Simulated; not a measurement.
Ar4.75+, configuration [Ne] 3s2 3p(up 1.25, down 0) (fractional occupations, a model configuration).

Calculated with a radial shooting solver on a logarithmic mesh with Libxc functionals: scalar-relativistic Kohn-Sham, PBE, spin-polarised, spherical densities, point nucleus.

Energy parts (Ry):
total: -1043.91873
kinetic: 1049.73698
electron-nucleus: -2409.97535
Hartree: 373.22482
exchange-correlation: -56.90517

Orbitals (lengths in bohr, moments of r in powers of bohr; <r^-3> diverges for s and p1/2):
| orbital | occ. | eigenvalue (Ry) | <r^-3> | <1/r> | <r> | <r^4> |
|---|---|---|---|---|---|---|
| 1s up | 1 | -235.8250 | - | 17.70 | 0.08572 | 0.0002521 |
| 1s down | 1 | -235.7976 | - | 17.70 | 0.08571 | 0.0002520 |
| 2s up | 1 | -28.01490 | - | 3.568 | 0.4123 | 0.07255 |
| 2s down | 1 | -27.98806 | - | 3.567 | 0.4122 | 0.07222 |
| 2p up | 3 | -23.12165 | 128.3 | 3.471 | 0.3742 | 0.06342 |
| 2p down | 3 | -23.08464 | 128.2 | 3.470 | 0.3741 | 0.06307 |
| 3s up | 1 | -7.00868 | - | 1.139 | 1.226 | 4.456 |
| 3s down | 1 | -6.81555 | - | 1.139 | 1.229 | 4.549 |
| 3p up | 1.25 | -5.79744 | 16.94 | 1.053 | 1.292 | 5.837 |
| 3p down | 0 | -5.61015 | 16.92 | 1.050 | 1.299 | 6.038 |

The highest occupied level is 3p up at -78.878 eV. The density falls to 0.001 e/bohr^3 at r = 2.64 bohr.

Timing: the calculation behind this needed 0.16 s of wall time on one thread (processor not recorded).
